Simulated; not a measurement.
Input:

```yaml
crystal:
  periodic: [false, false, false]
  atoms:
    - { symbol: Ga, position_ang: [0.0, 0.0, 0.0] }
    - { symbol: "N", position_ang: [0.0, 0.0, 2.28] }
    - { symbol: H, position_ang: [-0.877, -0.2713, 2.81] }
    - { symbol: H, position_ang: [0.877, 0.2713, 2.81] }
    - { symbol: Cl, position_ang: [1.9398, 0.0, -1.12] }
    - { symbol: "N", position_ang: [-1.6714, 0.0, -0.965] }
    - { symbol: H, position_ang: [-2.3403, -0.8164, -0.8664] }
    - { symbol: H, position_ang: [-1.9204, 0.8164, -1.5936] }
    - { symbol: F, position_ang: [0.4207, -1.8508, 0.6306] }
    - { symbol: H, position_ang: [0.2839, -1.2489, 1.7609] }
basis:
  gaussian: { orbitals: def2-SVP }
hamiltonian:
  xc: b3lyp
relax:
  f_tol: 0.15
  max_steps: 25
  restrain:
    - { distance: [0, 8], at: 1.7, k: 30.0 }
    - { distance: [9, 1], at: 1.06, k: 30.0 }
    - { distance: [0, 1], at: 3.13, k: 30.0 }
    - { distance: [9, 8], at: 2.12, k: 30.0 }
```

Launched with:

```bash
$ dft run input.yaml --threads 4 --pin off --max-ram 5120MiB --backend cpu --events-out ev --progress --plain --runs-dir out
```

Hardware: 4 threads of Intel(R) Xeon(R) Platinum 8259CL CPU @ 2.50GHz (Skylake/Cascade Lake), on a shared host.

Problem. Roughly how long does this run take, and how much memory?

Solution. 33 s, with a peak of 0.33 GiB, for 9 ionic steps.
